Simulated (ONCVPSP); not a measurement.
Pseudopotential generation for indium: ONCV, PBE, scalar-relativistic.

ONCVPSP 4.0.1 input, shortened (lines: element, Z, core and valence counts, functional; n l f; lmax; l rc ep ncon nbas qcut; lloc lpopt rc5 dvloc0; l nproj debl; icmod fcfact rcfact), PBE, scalar-relativistic:

```
  In 49.00    9    2        4      upf
    1    0    2.00
    2    0    2.00
    2    1    6.00
    3    0    2.00
    3    1    6.00
    3    2   10.00
    4    0    2.00
    4    1    6.00
    4    2   10.00
    5    0    2.00
    5    1    1.00
    1
    0    1.70    0.00    4    7    4.10
    1    2.85    0.00    5    8    3.00
    4    5    1.60    4.00
    0    2    1.20
    1    2    2.70
    3    3.25    1.25
```

All-electron outer shells of the reference configuration (PBE, scalar-relativistic, ld1.x):

```json
{"shell": "4p", "level (eV)": "-78.13", "outermost node (bohr)": "0.42", "outermost maximum (bohr)": "0.82"}
{"shell": "4d", "level (eV)": "-18.62", "outermost node (bohr)": "0.40", "outermost maximum (bohr)": "0.94"}
{"shell": "5s", "level (eV)": "-8.21", "outermost node (bohr)": "1.02", "outermost maximum (bohr)": "2.16"}
{"shell": "5p", "level (eV)": "-2.52", "outermost node (bohr)": "1.14", "outermost maximum (bohr)": "2.85"}
```

Task: Does the generator finish with these settings?

Result: No. ONCVPSP 4.0.1 stopped with "optimize: ERROR ps0norm > uunorm, code will stop": the continuity conditions at rc already need more norm inside rc than the all-electron wave has, so norm conservation cannot be met. It happened in the s channel.

Timing: the ONCVPSP run behind this lasted 0.28 s of wall time on one thread (processor not recorded).
